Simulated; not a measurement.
Species: Rn3+. Configuration: [Hg] 6p3. Method: Dirac Kohn-Sham, PBE, spin-unpolarised, spherical densities, finite nucleus; open shells fill j = l - 1/2 first; Fermi nuclear charge, rms radius 5.6915 fm; computed with a radial shooting solver on a logarithmic mesh with Libxc functionals.

Radial electron density D(r) = 4 pi r^2 rho(r):

```
   r/bohr * D(r) (the largest magnitude, 163, reaches the edge; | marks zero)
 0.003005 |                    *
  0.00404 |                           *
 0.005475 |                                   *
 0.007361 |                                        *
 0.009897 |                                           *
  0.01341 |                                         *
  0.01803 |                                      *
  0.02425 |                                       *
  0.03286 |                                               *
  0.04418 |                                                      *
   0.0594 |                                                  *
  0.07986 |                                           *
   0.1082 |                                                 *
   0.1455 |                                                  *
   0.1956 |                                  *
   0.2651 |                                *
   0.3565 |                                  *
   0.4793 |                    *
   0.6495 |           *
   0.8733 |        *
    1.174 |    *
    1.579 | *
    2.139 |*
    2.876 *
    3.867 *
    5.241 *
```

D(r) has 4 maxima, at r = 0.00998, 0.0464, 0.129, 0.326 bohr, and minima at 0.0199, 0.0818, 0.231 bohr, inside which lie 2.04, 10.94, 30.05 electrons.

Timing: the calculation behind this took 0.15 s on one thread (processor not recorded).
